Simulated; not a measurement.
Species: the gold ion Au4+. Configuration: [Xe] 4f14 5d7. Method: Dirac Kohn-Sham, exchange-only B88, spin-unpolarised, spherical densities, finite nucleus; open shells are shared between the two j in proportion to 2j + 1; Fermi nuclear charge, rms radius 5.4371 fm; computed with a radial shooting solver on a logarithmic mesh with Libxc functionals.

Radial electron density D(r) = 4 pi r^2 rho(r):

r (bohr)  D(r) (e/bohr)
0.001717          23.02
0.002272          33.33
0.003006          46.90
0.003977          63.57
0.005305          82.60
0.007019          99.94
0.009287          111.8
0.01239           114.1
0.01639           107.6
0.02169           101.3
0.02892           108.7
0.03827           131.0
0.05063           146.8
0.067             134.8
0.08936           115.7
0.1182            127.3
0.1564            134.7
0.2086            95.93
0.2761            75.50
0.3653            89.03
0.4872            69.28
0.6446            35.62
0.8529            22.80
1.128             16.26
1.505             7.875
1.991             2.510
2.635            0.4789
3.514           0.04044
4.65           0.001260

D(r) has 4 maxima, at r = 0.0114, 0.0519, 0.144, 0.374 bohr, and minima at 0.0224, 0.0930, 0.265 bohr, inside which lie 2.03, 11.08, 29.98 electrons.

Time and hardware: the calculation behind this needed 0.21 s of wall time on one thread (processor not recorded).
